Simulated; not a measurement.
Reactions of `N[Si](O)([SiH3])O[SiH3]`.

Calculated with an electronic-structure code (gas phase, PBE0-D4/def2-TZVP geometries, no zero-point term in ΔE). CCSD(T)/CBS is the MP2 limit (def2-TZVPP, def2-QZVPP) plus CCSD(T) − MP2 in def2-TZVPP, frozen cores. This one scheme is used for every species. Functionals use def2-TZVPP. B3LYP here is the variant with VWN-RPA as its local correlation; programs differ in this. Each species was taken in one conformer, which may not be the lowest.

| reaction | PBE0-D4 (kJ/mol) | B3LYP-D4 (kJ/mol) | CCSD/CBS(def2) (kJ/mol) | HF/CBS(def2) (kJ/mol) |
| --- | --- | --- | --- | --- |
| `N[Si](O)([SiH3])O[SiH3]` + `C=C` → `C=C[Si](N)(O)[SiH3]` + `O[SiH3]` | 120 | 130 | 131 | 148 |
| `N[Si](O)([SiH3])O[SiH3]` + HCl → `N[Si]([SiH3])(Cl)O[SiH3]` + H₂O | -3 | 3 | 2 | 11 |
| `N[Si](O)([SiH3])O[SiH3]` + SiH₄ → `N[Si](O)([SiH3])[SiH3]` + `O[SiH3]` | 129 | 146 | 150 | 175 |
| `N[Si](O)([SiH3])O[SiH3]` + CH₃OH → `CO[Si](N)(O)[SiH3]` + `O[SiH3]` | 18 | 20 | 20 | 25 |
| `N[Si](O)([SiH3])O[SiH3]` + CH₄ → `C[Si](N)(O)[SiH3]` + `O[SiH3]` | 132 | 144 | 140 | 156 |
| `N[Si](O)([SiH3])O[SiH3]` + `[AlH3]` → `N[Si](O)([AlH2])[SiH3]` + `O[SiH3]` | 131 | 149 | 151 | 176 |
| `N[Si](O)([SiH3])O[SiH3]` + CH₄ → `C[Si](N)(O)O[SiH3]` + SiH₄ | -3 | -7 | -14 | -24 |
| `N[Si](O)([SiH3])O[SiH3]` + NH₃ → `N[Si](N)(O)[SiH3]` + `O[SiH3]` | 64 | 70 | 68 | 74 |
| `N[Si](O)([SiH3])O[SiH3]` + NH₃ → `N[Si](N)(O)O[SiH3]` + SiH₄ | -71 | -80 | -86 | -106 |
| `N[Si](O)([SiH3])O[SiH3]` + H₂ → `O[SiH]([SiH3])O[SiH3]` + NH₃ | 55 | 58 | 55 | 43 |

Question: Give the CCSD(T)/CBS values in the same order. (Best estimate.)

Answer: The calculation gave: 128, 0, 146, 19, 139, 147, -12, 67, -83, 58 kJ/mol.

Largest T1 diagnostic: 0.013, for `N[Si](O)([AlH2])[SiH3]`.

Wall times of runs on species here (2 to 15 atoms): PBE0-D4/def2-TZVPP single point (21 runs), 0.05 to 10 s each on 2 to 4 threads, plus one NVIDIA H100 GPU for 9 of the runs; PBE0-D4/def2-TZVP relaxation (21 runs), 0.15 s to 1.9 min each on 2 to 4 threads, plus one NVIDIA H100 GPU for 10 of the runs. They ran on AMD EPYC 7R13 or Intel Xeon Platinum 8559C (where recorded). Some hosts and some GPUs were shared with other jobs. The program was a development build.
